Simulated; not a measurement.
Program: an electronic-structure code.

Input file:

```yaml
crystal:
  periodic: [false, false, false]
  atoms:
    - { symbol: Zn, position_ang: [-0.245048, -0.336381, 0.516025] }
    - { symbol: O, position_ang: [-1.134555, -0.074022, 2.046041] }
    - { symbol: H, position_ang: [-2.045724, -0.417024, 1.981196] }
    - { symbol: Cl, position_ang: [0.667623, -0.7339, -1.365217] }
    - { symbol: Si, position_ang: [2.826595, 0.922056, 0.972723] }
    - { symbol: H, position_ang: [3.425065, -0.416707, 0.663819] }
    - { symbol: H, position_ang: [2.763364, 1.796365, -0.242908] }
    - { symbol: H, position_ang: [3.600498, 1.600273, 2.068208] }
    - { symbol: H, position_ang: [1.41618, 0.717739, 1.499114] }
basis:
  gaussian: { orbitals: def2-SVP }
hamiltonian:
  xc: pbe
neb:
  order_check: false
  images: 7
  f_tol: 0.03
  max_iterations: 8
  final_atoms:
    - { symbol: Zn, position_ang: [0.78982309, 0.26175484, 0.26284584] }
    - { symbol: O, position_ang: [-0.55775869, -0.03932927, 1.96204304] }
    - { symbol: H, position_ang: [-1.24682189, -0.38123023, 1.33687868] }
    - { symbol: Cl, position_ang: [-0.91795601, -0.43744459, -0.94920614] }
    - { symbol: Si, position_ang: [2.99470194, 0.98455135, 0.66234402] }
    - { symbol: H, position_ang: [3.85585987, -0.14148283, 1.18389988] }
    - { symbol: H, position_ang: [3.66732631, 1.50880874, -0.5808551] }
    - { symbol: H, position_ang: [3.05083756, 2.08438332, 1.6942921] }
    - { symbol: H, position_ang: [-0.36201417, -0.78161234, 2.56675869] }
  initial_path:
    images:
      - { positions_ang: [[-0.245048, -0.336381, 0.516025], [-1.134555, -0.074022, 2.046041], [-2.045724, -0.417024, 1.981196], [0.667623, -0.7339, -1.365217], [2.826595, 0.922056, 0.972723], [3.425065, -0.416707, 0.663819], [2.763364, 1.796365, -0.242908], [3.600498, 1.600273, 2.068208], [1.41618, 0.717739, 1.499114]] }
      - { positions_ang: [[-0.16678355, -0.28184929, 0.3773551], [-0.86399412, -0.04804522, 2.05773537], [-1.77600905, -0.37988478, 2.08599111], [0.54920565, -0.61875397, -1.59134506], [2.71872586, 0.86800855, 0.94655494], [3.32964448, -0.40674844, 0.89843335], [2.88263675, 1.62409199, -0.2453492], [3.24922368, 1.66156835, 1.9908018], [1.35134831, 0.64001181, 1.61882358]] }
      - { positions_ang: [[-0.0885191, -0.22731759, 0.2386852], [-0.59343324, -0.02206844, 2.06942974], [-1.5062941, -0.34274556, 2.19078623], [0.43078829, -0.50360793, -1.81747312], [2.61085671, 0.8139611, 0.92038688], [3.23422396, -0.39678989, 1.1330477], [3.0019095, 1.45181899, -0.2477904], [2.89794935, 1.72286371, 1.9133956], [1.28651663, 0.56228462, 1.73853316]] }
      - { positions_ang: [[-0.01025465, -0.17278588, 0.1000153], [-0.32287236, 0.00390833, 2.08112412], [-1.23657914, -0.30560634, 2.29558134], [0.31237094, -0.3884619, -2.04360118], [2.50298757, 0.75991365, 0.89421882], [3.13880343, -0.38683133, 1.36766206], [3.12118225, 1.27954598, -0.2502316], [2.54667503, 1.78415906, 1.8359894], [1.22168494, 0.48455743, 1.85824275]] }
      - { positions_ang: [[0.0680098, -0.11825418, -0.0386546], [-0.05231148, 0.02988511, 2.09281849], [-0.96686419, -0.26846712, 2.40037646], [0.19395358, -0.27331587, -2.26972924], [2.39511842, 0.7058662, 0.86805077], [3.04338291, -0.37687277, 1.60227641], [3.240455, 1.10727297, -0.2526728], [2.19540071, 1.84545442, 1.7585832], [1.15685325, 0.40683024, 1.97795233]] }
      - { positions_ang: [[0.24846312, -0.02325192, 0.03672051], [-0.17867328, 0.01258152, 2.06012463], [-1.03685362, -0.2966579, 2.13450201], [-0.08402382, -0.31434805, -1.93959846], [2.5450143, 0.77553748, 0.81662408], [3.24650215, -0.31802529, 1.49768228], [3.34717283, 1.20765692, -0.33471838], [2.40925992, 1.90518664, 1.74251042], [0.7771364, 0.1097196, 2.12515392]] }
      - { positions_ang: [[0.42891645, 0.07175033, 0.11209562], [-0.30503509, -0.00472208, 2.02743077], [-1.10684304, -0.32484867, 1.86862757], [-0.36200121, -0.35538023, -1.60946769], [2.69491018, 0.84520877, 0.76519739], [3.44962139, -0.2591778, 1.39308814], [3.45389065, 1.30804086, -0.41676395], [2.62311913, 1.96491887, 1.72643765], [0.39741954, -0.18739105, 2.27235551]] }
      - { positions_ang: [[0.60936977, 0.16675259, 0.18747073], [-0.43139689, -0.02202567, 1.9947369], [-1.17683246, -0.35303945, 1.60275312], [-0.63997861, -0.39641241, -1.27933691], [2.84480606, 0.91488006, 0.7137707], [3.65274063, -0.20033031, 1.28849401], [3.56060848, 1.4084248, -0.49880953], [2.83697834, 2.02465109, 1.71036487], [0.01770269, -0.48450169, 2.4195571]] }
      - { positions_ang: [[0.78982309, 0.26175484, 0.26284584], [-0.55775869, -0.03932927, 1.96204304], [-1.24682189, -0.38123023, 1.33687868], [-0.91795601, -0.43744459, -0.94920614], [2.99470194, 0.98455135, 0.66234402], [3.85585987, -0.14148283, 1.18389988], [3.66732631, 1.50880874, -0.5808551], [3.05083756, 2.08438332, 1.6942921], [-0.36201417, -0.78161234, 2.56675869]] }
  n_images: 5
```

Command:

```bash
$ dft run input.yaml --threads 2 --pin off --max-ram 3072MiB --backend cpu --events-out ev --progress --plain --runs-dir out
```

**Question.** Does this input run?

**Answer.** The input was rejected before any iteration.

```
Error: YAML parse error: error: line 43 column 3: unknown field `n_images`, expected one of images, spring, climbing, order_check, relax_end_points, f_tol, exx_force_gate, max_iterations, max_displacement, density_extrapolation, optimiser, initial_path, freeze_fraction, magnetization_jump, magnetization_bend, levels_near_fermi, parallel_images, constraints, final_atoms
  --> <input>:43:3
   |
41 |       - { positions_ang: [[0.60936977, 0.16675259, 0.18747073], [-0…
42 |       - { positions_ang: [[0.78982309, 0.26175484, 0.26284584], [-0…
43 |   n_images: 5
   |   ^ unknown field `n_images`, expected one of images, spring, climbing, order_check, relax_end_points, f_tol, exx_force_gate, max_iterations, max_displacement, density_extrapolation, optimiser, initial_path, freeze_fraction, magnetization_jump, magnetization_bend, levels_near_fermi, parallel_images, constraints, final_atoms
```

Timing: the PBE/def2-SVP path search behind this (9 atoms in its input) lasted 0.02 s of wall time on 2 threads of Arm Neoverse V1. The host was shared, and the program was a development build.
